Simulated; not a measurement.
C$_{8}$H$_{14}$HfO$_{3}$ (`C[O][Hf]1234([O]C)([O]C)[C@H]5[C@@H]1[C@@H]2[C@@H]3[C@H]54`). Charge 0, multiplicity 1. Hf: def2 effective core potential. The geometry is a stationary point of PBE0-D4/def2-TZVP. It is one conformer, not always the lowest.

```xyz
26

C    -2.522    2.083   -0.972
O    -1.568    1.092   -0.868
Hf   -0.134   -0.071   -0.294
O    -0.891   -1.853   -0.269
C    -1.277   -3.099    0.182
O     1.144   -0.072   -1.746
C     2.302    0.023   -2.490
C    -0.181    0.027    2.241
C     1.014   -0.648    1.899
C     1.860    0.267    1.244
C     1.189    1.510    1.174
C    -0.067    1.362    1.801
H    -2.365    2.684   -1.876
H    -3.530    1.653   -1.024
H    -2.492    2.763   -0.109
H    -0.999   -3.251    1.235
H    -2.364   -3.225    0.102
H    -0.803   -3.893   -0.408
H     2.552   -0.940   -2.951
H     2.192    0.762   -3.293
H     3.156    0.329   -1.869
H    -1.034   -0.407    2.742
H     1.230   -1.689    2.090
H     2.839    0.052    0.842
H     1.570    2.412    0.718
H    -0.820    2.129    1.900
```

(1) What is the dipole moment at r2SCAN/def2-TZVPP? (An estimate is asked.)

(2) And with PBE, B3LYP, ωB97M-V? (Best estimate.)

(3) Give the Mulliken charges with r2SCAN, B3LYP, ωB97M-V in def2-TZVPP. (An estimate is asked.)

Results:

(1) The calculation gave: 0.93 D, with components (0.37, 0.27, 0.81) D in this frame, pointing from negative to positive charge.

(2) The calculation gave: PBE 0.85 D, B3LYP 1.00 D, ωB97M-V 1.11 D.

(3) The calculation gave: 
```
atom  r2SCAN  B3LYP  ωB97M-V
  C1    0.02  -0.11    -0.18
  O2   -0.41  -0.40    -0.37
 Hf3    0.94   0.91     0.84
  O4   -0.41  -0.40    -0.37
  C5    0.02  -0.11    -0.17
  O6   -0.41  -0.40    -0.37
  C7    0.02  -0.11    -0.17
  C8   -0.14  -0.17    -0.15
  C9   -0.14  -0.17    -0.16
 C10   -0.14  -0.16    -0.17
 C11   -0.14  -0.17    -0.15
 C12   -0.15  -0.16    -0.18
 H13    0.05   0.09     0.11
 H14    0.05   0.09     0.11
 H15    0.03   0.07     0.09
 H16    0.03   0.07     0.09
 H17    0.05   0.09     0.11
 H18    0.05   0.09     0.11
 H19    0.05   0.09     0.11
 H20    0.05   0.09     0.11
 H21    0.03   0.07     0.09
 H22    0.12   0.14     0.14
 H23    0.11   0.14     0.13
 H24    0.11   0.13     0.13
 H25    0.12   0.14     0.14
 H26    0.11   0.13     0.13
```

B3LYP here is the variant with VWN-RPA as its local correlation; programs differ in this.

All numbers were calculated with an electronic-structure code.

Wall times of runs on this molecule (26 atoms): PBE0-D4/def2-TZVPP single point, 5.5 s; wB97M-V/def2-TZVPP single point, 6 s; B97M-V/def2-TZVPP single point, 7 s; PBE0-D4/def2-TZVP relaxation, 66 s. They ran on one NVIDIA H100 GPU, with 11 threads of AMD EPYC 7R13. The hosts were shared, and the program was a development build.
